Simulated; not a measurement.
The numbers below are computed, except where a source is named.
Correlation energies from several functionals, in hartree. Species: Xe3+ [Kr] 4d10 5s2 5p3; In+ [Kr] 4d10 5s2. Level of theory: non-relativistic Kohn-Sham, exchange-only LDA, spin-polarised, spherical densities, point nucleus (a radial shooting solver on a logarithmic mesh with Libxc functionals). Every spin shell is full or empty, so the densities are truly spherical. Functionals are evaluated on that one density, not self-consistently.

[
 {"functional": "PW92", "Xe3+": "-5.0052", "In+": "-4.6129"},
 {"functional": "VWN5", "Xe3+": "-5.0274", "In+": "-4.6330"},
 {"functional": "PZ", "Xe3+": "-5.0020", "In+": "-4.6112"},
 {"functional": "Wigner", "Xe3+": "-2.6777", "In+": "-2.5710"},
 {"functional": "Chachiyo", "Xe3+": "-4.9403", "In+": "-4.5519"},
 {"functional": "PBE", "Xe3+": "-2.7843", "In+": "-2.5652"},
 {"functional": "LYP", "Xe3+": "-2.6253", "In+": "-2.4516"},
 {"functional": "P86", "Xe3+": "-3.1596", "In+": "-2.9088"},
 {"functional": "PW91", "Xe3+": "-3.0138", "In+": "-2.7726"},
 {"functional": "TPSS", "Xe3+": "-2.7846", "In+": "-2.5679"},
 {"functional": "revTPSS", "Xe3+": "-2.8157", "In+": "-2.5994"},
 {"functional": "SCAN", "Xe3+": "-2.7831", "In+": "-2.5689"},
 {"functional": "B95", "Xe3+": "-3.4268", "In+": "-3.1283"},
 {"functional": "Tao-Mo", "Xe3+": "-2.6928", "In+": "-2.4785"}
]

Timing: of two timed runs behind this, the shorter took 0.46 s of wall time and the longer 0.49 s, on one thread (processor not recorded).
